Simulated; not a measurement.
Values are calculated unless marked as measured or tabulated.
Ho2+, configuration [Xe] 4f11.

Code: a radial shooting solver on a logarithmic mesh with Libxc functionals. Model: Dirac Kohn-Sham, BLYP, spin-unpolarised, spherical densities, finite nucleus; open shells fill j = l - 1/2 first; Fermi nuclear charge, rms radius 5.2022 fm.

Energy parts (eV):
total: -343611.80
kinetic: 378015.95
electron-nucleus: -847732.06
Hartree: 133515.27
exchange-correlation: -7410.96

Orbitals (lengths in bohr, moments of r in powers of bohr; <r^-3> diverges for s and p1/2; r(90%) holds 90 % of the orbital's charge):
| orbital | occ. | eigenvalue (eV) | <r^2> | <1/r> | r(90%) | <r^-3> | small-component weight |
|---|---|---|---|---|---|---|---|
| 1s1/2 | 2 | -55443.82 | 0.0005882 | 76.04 | 0.0376 | - | 6.27e-02 |
| 2s1/2 | 2 | -9280.630 | 0.009110 | 18.25 | 0.136 | - | 1.40e-02 |
| 2p1/2 | 2 | -8835.258 | 0.006580 | 18.23 | 0.120 | - | 1.40e-02 |
| 2p3/2 | 4 | -7978.033 | 0.007803 | 15.89 | 0.130 | 11590 | 1.29e-02 |
| 3s1/2 | 2 | -2083.129 | 0.06030 | 6.674 | 0.337 | - | 4.48e-03 |
| 3p1/2 | 2 | -1887.980 | 0.05588 | 6.591 | 0.329 | - | 4.43e-03 |
| 3p3/2 | 4 | -1708.956 | 0.06278 | 5.993 | 0.348 | 2510 | 4.11e-03 |
| 3d3/2 | 4 | -1373.837 | 0.04960 | 5.877 | 0.320 | 425.9 | 3.99e-03 |
| 3d5/2 | 6 | -1334.715 | 0.05152 | 5.730 | 0.326 | 373.9 | 3.90e-03 |
| 4s1/2 | 2 | -422.3844 | 0.3042 | 2.791 | 0.746 | - | 1.44e-03 |
| 4p1/2 | 2 | -344.8815 | 0.3183 | 2.683 | 0.770 | - | 1.36e-03 |
| 4p3/2 | 4 | -304.7084 | 0.3566 | 2.476 | 0.815 | 563.5 | 1.24e-03 |
| 4d3/2 | 4 | -177.0312 | 0.4050 | 2.255 | 0.888 | 81.62 | 1.06e-03 |
| 4d5/2 | 6 | -169.7461 | 0.4203 | 2.204 | 0.905 | 70.44 | 1.03e-03 |
| 5s1/2 | 2 | -64.3852 | 1.836 | 1.045 | 1.85 | - | 2.91e-04 |
| 5p1/2 | 2 | -43.4975 | 2.360 | 0.9156 | 2.12 | - | 2.27e-04 |
| 5p3/2 | 4 | -38.4422 | 2.724 | 0.8426 | 2.28 | 69.40 | 1.98e-04 |
| 4f5/2 | 6 | -17.6001 | 0.9519 | 1.616 | 1.47 | 10.03 | 6.04e-04 |
| 4f7/2 | 5 | -16.6220 | 1.004 | 1.588 | 1.51 | 9.568 | 5.89e-04 |

The highest occupied level is 4f7/2 at -16.622 eV. The electron density at the nucleus is 8.056e+05 e/bohr^3. The density falls to 0.001 e/bohr^3 at r = 3.39 bohr. For comparison, the ionisation energy in NIST's Atomic Spectra Database is 22.79 eV (semi-empirical). In exact Kohn-Sham theory the highest level is minus the ionisation energy, but local and semilocal functionals leave it too shallow, through self-interaction and a potential that decays too fast; potentials with the right tail come closer.

Beside tabulated values, note that spin-unpolarised runs miss the spin-polarisation part of the exchange energy of open shells.

Cost: the calculation behind this needed 0.22 s of wall time on one thread (processor not recorded).
